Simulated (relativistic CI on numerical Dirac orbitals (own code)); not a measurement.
**Sensitivity of the levels of Fl97+ to α and to the nuclear radius**

These numbers are calculated, not measured: Dirac-Coulomb-Breit CI, separate exchange-only KLI orbitals for each configuration, derivatives by finite differences, unscaled Slater integrals, QED left out (own radial code, finite nucleus).

Configuration list (outside the closed core [Ne]): 3s²3p⁵, 3s²3p⁴3d, 3s3p⁶, 3s3p⁵3d, 3s3p⁴3d², 3p⁶3d, 3p⁵3d², 3p⁴3d³. Double excitations out of closed p, d and f shells are left out; levels of such configurations are missing from the list, as are those of other unlisted configurations, and high levels can miss mixing partners.

With x = (α/α₀)² − 1 an excitation energy changes as ω = ω₀ + qx; K = 2q/ω₀ is the relative enhancement. Terms are leading LS components, so labels can repeat. The field-shift factor is F = δν/δ⟨r²⟩ for the transition from the lowest level.

Lowest level 3s²3p⁵ ²P°3/2.

| Level | ω₀ (cm⁻¹) | q (cm⁻¹) | F (GHz/fm²) |
| --- | --- | --- | --- |
| 3s²3p⁴3d ²D3/2 | 3387111 | 479400 | 1020 |
| 3s²3p⁴3d ⁴D5/2 | 3482307 | 465700 | 1040 |
| 3s²3p⁴3d ²F7/2 | 3487357 | 433600 | 1050 |
| 3s²3p⁴3d ⁴P1/2 | 3497830 | 484900 | 979 |
| 3s²3p⁴3d ²D3/2 | 3808182 | 494400 | 1090 |
| 3s²3p⁴3d ²F7/2 | 8035548 | 5.362e+06 | 2530 |
| 3s²3p⁴3d ⁴F9/2 | 8051922 | 5.345e+06 | 2580 |
| 3s²3p⁴3d ²P1/2 | 8208711 | 5.412e+06 | 2350 |
| 3s²3p⁴3d ²D5/2 | 8484965 | 5.411e+06 | 2580 |
| 3s²3p⁴3d ²P3/2 | 8588286 | 5.424e+06 | 2590 |
| 3s²3p⁴3d ²D5/2 | 8649270 | 5.426e+06 | 2520 |
| 3s²3p⁵ ²P°1/2 | 26372987 | 4.838e+07 | -106000 |
| 3s3p⁶ ²S1/2 | 29421035 | 4.85e+07 | -262000 |
| 3s²3p⁴3d ⁴D1/2 | 29630490 | 4.867e+07 | -182000 |
| 3s²3p⁴3d ⁴F3/2 | 29714037 | 4.876e+07 | -104000 |
| 3s²3p⁴3d ²G7/2 | 29782994 | 4.867e+07 | -104000 |
| 3s²3p⁴3d ⁴F5/2 | 29790214 | 4.874e+07 | -104000 |
| 3s²3p⁴3d ²D5/2 | 30302541 | 4.893e+07 | -105000 |
| 3s²3p⁴3d ²D3/2 | 30367466 | 4.895e+07 | -105000 |
| 3s²3p⁴3d ²P1/2 | 30586839 | 4.88e+07 | -202000 |
| 3s3p⁵3d ⁴P°1/2 | 32913860 | 4.857e+07 | -439000 |
| 3s3p⁵3d ⁴P°3/2 | 33069858 | 4.857e+07 | -439000 |
| 3s3p⁵3d ²F°7/2 | 33141172 | 4.856e+07 | -439000 |

At this charge energies of transitions that change n are usually good to better than 1 %, and those within a shell (Δn = 0) to a few per cent.

**Question.** Which transition from the lowest level has the largest |K|?

**Answer.** 3s²3p⁵ ²P°1/2 at 26372987 cm⁻¹, K = 3.67.
